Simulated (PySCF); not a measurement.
Compound: C4H11N3Si2.
Z-matrix (Å and degrees, PBE0-D3(BJ)/def2-SVP geometry), rows numbered from 1:
```
C 
Si  1  1.8616
C   2  1.8606  1  115.16
N   2  1.8142  1  106.11  3   116.93
N   4  1.3255  2  121.65  1    41.87
C   5  1.3242  4  104.43  2   177.52
C   6  1.4151  5  108.81  4    -0.21
Si  7  1.8704  6  131.19  5   179.65
N   4  1.3215  2  123.54  1  -141.23
H   1  1.1007  2  110.64  3   -52.35
H   1  1.1012  2  110.84  3    68.00
H   1  1.1002  2  109.91  3  -171.91
H   2  1.4921  1  111.16  3  -128.24
H   3  1.0997  2  110.14  1   169.24
H   3  1.1011  2  110.62  1   -70.40
H   3  1.1004  2  110.63  1    49.96
H   6  1.0886  5  121.43  4   179.75
H   8  1.4932  7  110.86  6  -115.33
H   8  1.4925  7  110.78  6   123.70
H   8  1.4940  7  108.12  6     4.02
```

All values: PBE0/pcSseg-1 (PySCF, non-relativistic), on one gas-phase PBE0-D3(BJ)/def2-SVP geometry that isn't relaxed in the solvent. The solvent is an IEF-PCM continuum (cavity from Bondi-type radii × 1.2). The model holds no explicit solvent molecules, cavitation or dispersion.

```csv
run,E − E(gas) (kJ/mol),HOMO (eV),HOMO–LUMO gap (eV),dipole (D)
gas,0.00,-7.69,7.23,1.54
P,-19.17,-7.78,7.17,1.71
Q,-15.89,-7.76,7.18,1.69
```

Task: The runs were made in methanol and tetrahydrofuran. Which run belongs to which solvent?

Result: P = methanol, Q = tetrahydrofuran. The dielectric constants are 7.426 (tetrahydrofuran), 32.61 (methanol), and the energy falls further as ε rises. In this model the ground state sees the solvent through ε alone.

Task: How constant is the ratio of the lowering to (ε − 1)/(2ε + 1)?

Result: 
```tsv
solvent	(ε − 1)/(2ε + 1)	E − E(gas) (kJ/mol)	ratio (kJ/mol)	polarisation term (kJ/mol)
tetrahydrofuran	0.405	-15.89	-39.2	-17.47
methanol	0.477	-19.17	-40.2	-21.58
```

The ratio changes by +2.5 % in size from tetrahydrofuran to methanol. The polarisation term is half the interaction of the solute with the induced surface charges.

Run times: 3 timed runs behind this (PBE0/pcSseg-1 NMR shielding; inputs of 20 atoms) took 40 to 43 s of wall time each, on one thread of Arm Neoverse V1. The hosts were shared with other jobs.
